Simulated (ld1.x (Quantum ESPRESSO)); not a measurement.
**Logarithmic derivatives: Lr, ultrasoft**

lawrencium (Lr), ultrasoft, made with ld1.x (Quantum ESPRESSO) 7.5 (PBE, scalar-relativistic). Core [Xe] 4f14 5d10, reference 5f14 6s2 6p6 6d0 7s1 7p2. Waves: 6s (bound): rcut 1.70, rcutus 2.35 bohr; 7s (bound): rcut 1.70, rcutus 2.35 bohr; 6p (bound): rcut 2.15, rcutus 2.55 bohr; 7p (bound): rcut 2.15, rcutus 2.55 bohr; 6d (bound, empty): rcut 2.00, rcutus 2.30 bohr; 6d channel at 1.35 Ry: rcut 2.00, rcutus 2.30 bohr; 5f (bound): rcut 1.25, rcutus 1.65 bohr; 5f channel at -0.35 Ry: rcut 1.25, rcutus 1.65 bohr. Local part: all-electron potential smoothed inside 1.60 bohr (lloc = -1). Core correction: none. Augmentation charge: PSQ, radius 1.25 bohr.

The phase is arctan(r·u′/u) with u = r·R(r), unwrapped; energies in Ry, scanned from -8 to 5 Ry. A pole is an energy at which the radial function vanishes at the test radius. The pseudo phase is shifted by a multiple of π to meet the all-electron one at the reference energy, and phase errors are pseudo minus all-electron; the curves can meet again beyond the range given. Levels narrower than the energy grid can be missing from the lists of poles.

| channel | radius (bohr) | reference energy (Ry) | poles, all-electron | poles, pseudo | unbroken range about the reference energy with phases within 0.05 rad | phase error 1 Ry above the reference energy (rad) |
| --- | --- | --- | --- | --- | --- | --- |
| s | 2.74 | -0.56 | -5.53, 2.05 | -5.53, 1.67 | below 2.0 | -0.013 |
| p | 2.74 | -0.19 | -2.33, 4.42 | -3.41, -2.34, 2.86 | -2.6 to 0.5 | -0.175 |
| d | 2.74 | -0.31 | 0.71 | 0.71 | below 3.6 | +0.000 |
| f | 2.74 | -1.19 | -1.15, 4.14 | -1.15, 4.15 | the whole range | +0.000 |

The ghost test of this file was not conclusive. Its overlap operator is not positive definite in a basis up to 400 Ry (lowest eigenvalue p -0.24), so the file is unfit for use: the generalised eigenproblem breaks down once the basis is large enough, and its test numbers describe a broken file.

Phases in the d channel:

| E (Ry) | all-electron | pseudo |
| --- | --- | --- |
| -8.00 | 1.438 | 1.438 |
| -7.52 | 1.434 | 1.434 |
| -7.04 | 1.429 | 1.429 |
| -6.56 | 1.423 | 1.423 |
| -6.08 | 1.417 | 1.417 |
| -5.60 | 1.410 | 1.410 |
| -5.12 | 1.402 | 1.402 |
| -4.64 | 1.392 | 1.392 |
| -4.16 | 1.380 | 1.380 |
| -3.68 | 1.366 | 1.366 |
| -3.20 | 1.347 | 1.347 |
| -2.72 | 1.323 | 1.322 |
| -2.24 | 1.287 | 1.286 |
| -1.76 | 1.229 | 1.229 |
| -1.28 | 1.115 | 1.114 |
| -0.80 | 0.773 | 0.773 |
| -0.32 | -0.649 | -0.649 |
| 0.16 | -1.369 | -1.369 |
| 0.64 | -1.554 | -1.554 |
| 1.12 | -1.649 | -1.649 |
| 1.60 | -1.723 | -1.723 |
| 2.08 | -1.803 | -1.803 |
| 2.56 | -1.918 | -1.919 |
| 3.04 | -2.143 | -2.150 |
| 3.52 | -2.768 | -2.809 |
| 4.00 | -3.837 | -3.889 |
| 4.48 | -4.290 | -4.319 |
| 4.96 | -4.463 | -4.484 |

The calculation behind this needed 3.9 s of wall time on one thread (processor not recorded).
